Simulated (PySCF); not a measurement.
Run record: geometry optimisation, Au(NCMe)(OH), `CC#[N]->[Au][OH]`.

Computed with PBE0-D3(BJ)/def2-SVP geometry optimisation, gas phase, def2 core potentials past Kr (PySCF 2.14.0). Start geometry: GFN2-xTB. The input is one job of a driver script: a line of settings, then coordinates in Å.

Input:
```
{"job": {"xc": "PBE0", "basis": "def2-SVP", "d3": "d3bj", "grid": 1, "maxiter": 30, "shake": 0.03, "kind": "geom"}, "charge": 0, "multiplicity": 1}
Au     0.057010    -0.016130    -2.129980
N     -0.036560     0.066280    -0.324040
C     -0.096100     0.074240     0.807590
C      0.044880     0.091560     2.250950
H     -0.602500     0.943170     2.585160
H      0.953800     0.125180     2.637720
H     -0.524900    -0.819790     2.625900
O      0.015450     0.127150    -4.075320
H      0.321670    -0.661090    -4.403650
```

Output:
```
step   0  E = -343.89864168  max force = 0.141240
step   1  E = -343.92720040  max force = 0.015336
step   2  E = -343.92783634  max force = 0.004131
step   3  E = -343.92795776  max force = 0.001499
step   4  E = -343.92798599  max force = 0.001184
step   5  E = -343.92800401  max force = 0.000393
step   6  E = -343.92800560  max force = 0.000168
optimisation converged
```

Energies in Eh; «max force» is the largest Cartesian gradient component in Eh/bohr.

Q: How much energy does the optimisation release, in kJ/mol?

A: E(step 0) − E(last step) = 0.029364 Eh, which is 77.1 kJ/mol.

Main results: final energy -343.92801 Eh after 6 steps; dipole 8.75 D.

Time: 24 s; peak memory 0.43 GiB. Hardware: one thread, Intel Xeon 6975P-C (x86_64), no GPU, shared host with 192 logical CPUs at a one-minute load of 40.
Labels such as C1 count atoms from 1, the log's own numbers from 0.
